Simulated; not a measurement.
Computed order of ionisation of roentgenium. At each step one electron was removed from each of the four highest sub-shells of the ion before, moves of one valence electron (up to charge 6) and the configuration listed by NIST were tried, and the lowest configuration was kept. Level of theory: Dirac Kohn-Sham, BLYP, spin-unpolarised, spherical densities, finite nucleus; Fermi nuclear charge, rms radius of each element as measured or else 0.836 A^(1/3) + 0.57 fm (a radial shooting solver on a logarithmic mesh with Libxc functionals). Sub-shells are occupied by j as written (lower j first in brackets).

species	lowest configuration found	margin to the next tried (eV)	IE (eV)
Rg28+	[Hg] 5f(5/2: 3, 7/2: 0)	1.284	759.17
Rg29+	[Xe] 4f14 5d10 5f(5/2: 3, 7/2: 0) 6s1	4.123	787.60
Rg30+	[Xe] 4f14 5d10 5f(5/2: 3, 7/2: 0)	7.537	827.27
Rg31+	[Xe] 4f14 5d10 5f(5/2: 2, 7/2: 0)	194.96	865.43
Rg32+	[Xe] 4f14 5d10 5f(5/2: 1, 7/2: 0)	195.74	904.09
Rg33+	[Xe] 4f14 5d10	196.47	1140.4
Rg34+	[Xe] 4f14 5d(3/2: 4, 5/2: 5)	36.347	1181.5
Rg35+	[Xe] 4f14 5d(3/2: 4, 5/2: 4)	36.928	1222.9
Rg36+	[Xe] 4f14 5d(3/2: 4, 5/2: 3)	37.515	1264.6
Rg37+	[Xe] 4f14 5d(3/2: 4, 5/2: 2)	38.106	1306.7
Rg38+	[Xe] 4f14 5d(3/2: 4, 5/2: 1)	38.703	1349.1
Rg39+	[Xe] 4f14 5d(3/2: 4, 5/2: 0)	39.305	1431.8

Spin polarisation and multiplet splitting are left out, so open shells lie too high by an amount that depends on their filling.

Cost: 13 timed runs behind this took 0.18 to 0.23 s of wall time each (median 0.19 s), on one thread (processor not recorded).
